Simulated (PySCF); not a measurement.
Isomers of CH9NOSi2.

All values: wB97X-D/def2-SVPD (PySCF) at PBE0-D3(BJ)/def2-SVP geometries, gas phase, one conformer each. Core orbitals are frozen in the response; Δα² is half the sum of the squared differences of the principal polarisabilities.

(1) Rank by polarisability anisotropy Δα, lowest first.
A. `[CH3:1][N:2]([SiH3:3])[SiH2:4][OH:5]` with C1–N2–Si4–O5 -93°, N2–Si4–O5–H 67°
B. `[CH3:1][NH:2][SiH2:3][O:4][SiH3:5]` with C1–N2–Si3–O4 -80°, N2–Si3–O4–Si5 47°
C. `[CH3:1][O:2][SiH2:3][NH:4][SiH3:5]` with C1–O2–Si3–N4 179°, O2–Si3–N4–Si5 84°

(2) Rank by vertical ionisation energy (ΔSCF), lowest first.
A. `[CH3:1][O:2][Si@H:3]([NH2:4])[SiH3:5]` with C1–O2–Si3–N4 -61°, O2–Si3–N4–H 89° and -67°
B. `[CH3:1][NH:2][SiH2:3][O:4][SiH3:5]` with C1–N2–Si3–O4 -80°, N2–Si3–O4–Si5 47°
C. `[CH3:1][Si@H:2]([NH2:3])[O:4][SiH3:5]` with C1–Si2–N3–H -42° and 162°, C1–Si2–O4–Si5 124°

(3) Rank by dipole moment, highest first.
A. `[CH3:1][Si@H:2]([NH2:3])[O:4][SiH3:5]` with C1–Si2–N3–H -42° and 162°, C1–Si2–O4–Si5 124°
B. `[CH3:1][O:2][SiH2:3][NH:4][SiH3:5]` with C1–O2–Si3–N4 179°, O2–Si3–N4–Si5 84°
C. `[CH3:1][N:2]([SiH3:3])[SiH2:4][OH:5]` with C1–N2–Si4–O5 -93°, N2–Si4–O5–H 67°

Answers

(1) B (1.73 Å³), A (1.95 Å³), C (3.17 Å³).

(2) B (9.28 eV), A (9.65 eV), C (10.00 eV).

(3) C (2.09 D), A (1.48 D), B (0.92 D).

All values together:

```json
{"SMILES": "CO[SiH2]N[SiH3]", "μ (D)": "0.92", "HOMO (eV)": "-9.68", "LUMO (eV)": "1.80", "α (Å³)": "11.54", "Δα (Å³)": "3.17", "ΔSCF removal energy (eV)": "9.90"}
{"SMILES": "CN([SiH3])[SiH2]O", "μ (D)": "2.09", "HOMO (eV)": "-9.07", "LUMO (eV)": "1.75", "α (Å³)": "11.43", "Δα (Å³)": "1.95", "ΔSCF removal energy (eV)": "9.16"}
{"SMILES": "CO[Si@H](N)[SiH3]", "μ (D)": "2.18", "HOMO (eV)": "-9.47", "LUMO (eV)": "1.72", "α (Å³)": "12.21", "Δα (Å³)": "3.01", "ΔSCF removal energy (eV)": "9.65"}
{"SMILES": "CN[SiH2]O[SiH3]", "μ (D)": "1.55", "HOMO (eV)": "-9.00", "LUMO (eV)": "1.84", "α (Å³)": "11.31", "Δα (Å³)": "1.73", "ΔSCF removal energy (eV)": "9.28"}
{"SMILES": "C[Si@H](N)O[SiH3]", "μ (D)": "1.48", "HOMO (eV)": "-9.63", "LUMO (eV)": "1.87", "α (Å³)": "11.24", "Δα (Å³)": "1.73", "ΔSCF removal energy (eV)": "10.00"}
```

Conformers: `[CH3:1][O:2][SiH2:3][NH:4][SiH3:5]` with C1–O2–Si3–N4 179°, O2–Si3–N4–Si5 84°; `[CH3:1][N:2]([SiH3:3])[SiH2:4][OH:5]` with C1–N2–Si4–O5 -93°, N2–Si4–O5–H 67°; `[CH3:1][O:2][Si@H:3]([NH2:4])[SiH3:5]` with C1–O2–Si3–N4 -61°, O2–Si3–N4–H 89° and -67°; `[CH3:1][NH:2][SiH2:3][O:4][SiH3:5]` with C1–N2–Si3–O4 -80°, N2–Si3–O4–Si5 47°; `[CH3:1][Si@H:2]([NH2:3])[O:4][SiH3:5]` with C1–Si2–N3–H -42° and 162°, C1–Si2–O4–Si5 124°.

Q: By how much does the ΔSCF value exceed −ε(HOMO) over the species that have both?

A: By 0.09 to 0.37 eV, 0.22 eV on average, over 5 species.

Timing: 5 timed runs behind this (TDDFT wB97X-D/def2-SVPD; inputs of 14 atoms) took 37 s to 3 min of wall time each (median 1.7 min), on one thread of Arm Neoverse V1 or Arm Neoverse V2. The hosts were shared with other jobs.
